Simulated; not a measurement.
Results of a calculation; reference values are marked as such.
Problem. All-electron atom: Fm2+ in [Rn] 5f11.5 7s0.5 (fractional occupations, a model configuration). Level of theory: Dirac Kohn-Sham, PBE, spin-unpolarised, spherical densities, finite nucleus; open shells fill j = l - 1/2 first; Fermi nuclear charge, rms radius 5.89 fm (estimated from 0.836 A^(1/3) + 0.57 fm) (a radial shooting solver on a logarithmic mesh with Libxc functionals). Some entries of the table are withheld. Estimate them.

orbital  occ.  eigenvalue (hartree)  <r> (bohr)
1s1/2       2             -5224.083     0.01201
2s1/2       2             -1008.524         (1)
2p1/2       2             -976.9212     0.03950
2p3/2       4             -762.0792     0.05089
3s1/2       2             -261.6023      0.1294
3p1/2       2             -246.7916      0.1208
3p3/2       4             -196.2188      0.1412
3d3/2       4             -172.8650      0.1211
3d5/2       6             -163.1470      0.1270
4s1/2       2             -70.18532      0.2792
4p1/2       2             -63.26358      0.2760
4p3/2       4             -49.53554      0.3147
4d3/2       4             -38.59453      0.3084
4d5/2       6             -36.15694      0.3195
4f5/2       6                   (2)      0.3022
4f7/2       8                   (3)      0.3075
5s1/2       2             -16.58415         (4)
5p1/2       2             -13.71823      0.5843
5p3/2       4             -10.16501      0.6657
5d3/2       4              -5.96516      0.7277
5d5/2       6              -5.43937      0.7556
6s1/2       2              -2.82428       1.250
6p1/2       2                   (5)       1.388
6p3/2       4                   (6)       1.655
5f5/2       6                   (7)       1.073
5f7/2     5.5                   (8)       1.110
7s1/2     0.5              -0.61204         (9)

Solution. 
(1) 2s1/2 <r> (bohr): 0.04948
(2) 4f5/2 eigenvalue (hartree): -21.73992
(3) 4f7/2 eigenvalue (hartree): -21.06292
(4) 5s1/2 <r> (bohr): 0.5676
(5) 6p1/2 eigenvalue (hartree): -1.96707
(6) 6p3/2 eigenvalue (hartree): -1.41263
(7) 5f5/2 eigenvalue (hartree): -0.86336
(8) 5f7/2 eigenvalue (hartree): -0.78925
(9) 7s1/2 <r> (bohr): 3.182

Cost: the run behind this took 0.27 s of wall time on one thread (processor not recorded).
